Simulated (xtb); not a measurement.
H12Si5, charge +1, doublet, at a GFN2-xTB geometry (a state made from the parent by changing its charge; the spin is typed, not shown lowest), atoms displaced at random by about 0.06 Å a coordinate; GFN2-xTB run with xtb 6.7.1.

Starting point, a job that works:

Input for xtb:
```
$ xtb mol.xyz --gfn 2 --chrg 1 --uhf 1 --ohess --json

# file mol.xyz
17

Si    -0.31107925    -2.21950109    -1.09123684
Si     0.01929392    -0.06275364     0.05665875
Si    -0.38648020     2.03364672    -1.17227598
Si    -1.73322286    -0.12193752     1.60303784
Si     2.33781219     0.02422512     0.62055481
H     -1.62608493    -2.18481741    -1.61063413
H     -0.03536538    -3.29678982    -0.29872178
H      0.67606726    -2.09252895    -2.26348517
H     -0.07441140     3.24473211    -0.33276594
H     -1.82150928     1.97186103    -1.73290527
H      0.63009541     2.02984009    -2.34502099
H     -3.12386543    -0.03592890     1.19207129
H     -1.47336200    -1.28383694     2.43192223
H     -1.37105687     1.19343701     2.42670876
H      2.48081225    -1.00052751     1.35718478
H      3.23988218    -0.00228850    -0.63153514
H      2.47648804     1.29300092     1.43522433
```

The optimisation of this neopentasilane cation converges to -14.28597 Eh. The Hessian there has one small imaginary frequency (26i cm⁻¹), so the structure is not a confirmed minimum.

Edit:
```diff
-$ xtb mol.xyz --gfn 2 --chrg 1 --uhf 1 --ohess --json
+$ xtb mol.xyz --gfn 2 --chrg 1 --uhf 1 --ohess --gnf2 --json
```

Problem. Predict the outcome of the edited job.

Solution. An option is misspelt. The program ignores the option; the run is otherwise unchanged.

Edit:
```diff
-$ xtb mol.xyz --gfn 2 --chrg 1 --uhf 1 --ohess --json
+$ xtb mol.xyz --gfn 3 --chrg 1 --uhf 1 --ohess --json
```

Problem. Predict the outcome of the edited job.

Solution. --gfn 3 names no method. The program accepts it and gives the same energy as the correct input, -14.28597 Eh, so here the slip does no harm.

Edit:
```diff
-$ xtb mol.xyz --gfn 2 --chrg 1 --uhf 1 --ohess --json
+$ xtb mol.xyz --gfn 2 --chrg 1 --uhf 1 --ohess --iterations 3 --json
```

Problem. What does the program do after this edit?

Solution. --iterations 3 is too few SCF cycles. The run doesn't converge: `-1- scf: Self consistent charge iterator did not converge`.
